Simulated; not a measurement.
This geometry of CH7BFN (11 atoms, charge 0, multiplicity 1) is a first-order saddle point.

Theory: RKS PBE-D4/def2-SVP.

```xyz
11
Properties=species:S:1:pos:R:3
B -0.012 -0.497 0.257
C -0.107 0.176 1.989
H -1.076 0.119 2.527
H 0.733 0.067 2.706
H -0.025 1.199 1.575
H 1.102 -0.172 -0.138
F -1.112 0.001 -0.404
N -0.117 -2.034 0.582
H -1.056 -2.427 0.468
H 0.602 -2.658 0.208
H -0.049 -1.139 1.587
```

Task: Which two structures does it join? (They come from a converged band through this point; their orientation in space is the band's.)

Result: Bonds broken: B1–C2, N8–H11. Bonds formed: C2–H11. CH7BFN becomes BFH3N + CH4.

Initial state:

```xyz
11
Properties=species:S:1:pos:R:3
B -0.061 -0.302 0.427
C 0.076 0.367 1.884
H -0.827 0.209 2.518
H 0.960 0.013 2.458
H 0.195 1.466 1.780
H 0.949 -0.250 -0.295
F -1.248 0.029 -0.259
N -0.252 -1.955 0.674
H -0.438 -2.426 -0.223
H 0.585 -2.381 1.097
H -1.056 -2.134 1.296
```

Final state:

```xyz
11
Properties=species:S:1:pos:R:3
B 0.266 -0.877 -0.604
C -0.287 0.295 2.740
H -0.996 0.501 3.565
H 0.708 0.702 3.001
H -0.647 0.769 1.809
H 1.428 -0.640 -0.881
F -0.652 0.106 -0.725
N -0.138 -2.144 -0.162
H -1.105 -2.365 0.083
H 0.514 -2.917 -0.049
H -0.206 -0.796 2.580
```

Task: How far does it lie above each of them?

Result: 36.2 kcal/mol above the first and 46.6 kcal/mol above the second. This is the barrier of this one path; another mechanism may lie lower. The orbitals stay closed-shell, which can raise the energy where a bond breaks towards radicals; this wasn't checked here.

Run time: 4.2 min on 2 threads of Intel(R) Xeon(R) Platinum 8488C (Sapphire Rapids), with other jobs on the host, peak memory 0.14 GiB.
